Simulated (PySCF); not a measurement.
**Ionisation energy of Bk⁵⁴⁺ by level of theory**

Bk⁵⁴⁺ [Kr] 4d7 (4F) → Bk⁵⁵⁺ [Kr] 4d6 (5D), as a difference of total energies. Computed with PySCF 2.14 in an even-tempered Gaussian basis (17 s from 7.4 bohr⁻², ratio 2.5; 12 p from 9.7 bohr⁻², ratio 2.5; 8 d from 9.7 bohr⁻², ratio 2.5; 4 f from 45 bohr⁻², ratio 2.7; 3 g from 68 bohr⁻², ratio 2.7), with the non-relativistic Hamiltonian (point nucleus). Correlated levels: outer shells: [Ar] 3d10 frozen; virtual orbitals above 40 to 60 times the deepest correlated orbital energy dropped. The calculations carry no spin-orbit coupling.

```tsv
method	ionisation energy (eV)
UHF	3319.5
LDA	3321.9
PBE	3322.1
PBE0	3322.0
r2SCAN	3321.6
M06	3321.0
BP86	3322.6
MP2 (outer shells)	3319.6
SCS-MP2 (outer shells)	3319.8
```

Spin-orbit coupling is strong in these open shells (close to jj coupling). The scalar numbers leave it out and a first-order estimate fails, so it can dominate the gap to the real levels.

All relativistic terms are absent from these numbers, so their closeness to the reference says little about the methods.

For comparison: 3315 ± 5 eV (theoretical estimate listed by NIST; NIST Atomic Spectra Database, ionization energies).
